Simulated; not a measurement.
Input:

```yaml
crystal:
  periodic: [false, false, false]
  atoms:
    - { symbol: W, position_ang: [0.0, 0.0, 0.0] }
    - { symbol: H, position_ang: [0.9528, 0.0, 1.6669] }
    - { symbol: H, position_ang: [1.6669, 0.0, 0.9528] }
    - { symbol: H, position_ang: [0.0, 1.72, 0.0] }
    - { symbol: H, position_ang: [-1.72, 0.0, 0.0] }
    - { symbol: F, position_ang: [0.0, -1.85, 0.0] }
    - { symbol: H, position_ang: [0.0, 0.0, -1.72] }
basis:
  gaussian: { orbitals: def2-SVPD }
hamiltonian:
  xc: b3lyp
  dispersion: d4
relax:
  f_tol: 0.15
  max_steps: 25
  restrain:
    - { distance: [1, 2], at: 0.66, k: 30.0 }
    - { distance: [0, 1], at: 2.92, k: 30.0 }
    - { distance: [0, 2], at: 2.92, k: 30.0 }
output:
  orbitals: {}
```

Run as:

```bash
$ dft run input.yaml --threads 2 --pin off --max-ram 3072MiB --backend cpu --events-out ev --progress --plain --runs-dir out
```

Hardware: 2 threads of AMD EPYC 9R45 96-Core Processor (Zen 5), on a shared host.

Q: Roughly how long does this run take, and how much memory?

A: 28 s, with a peak of 0.22 GiB, for 21 ionic steps.
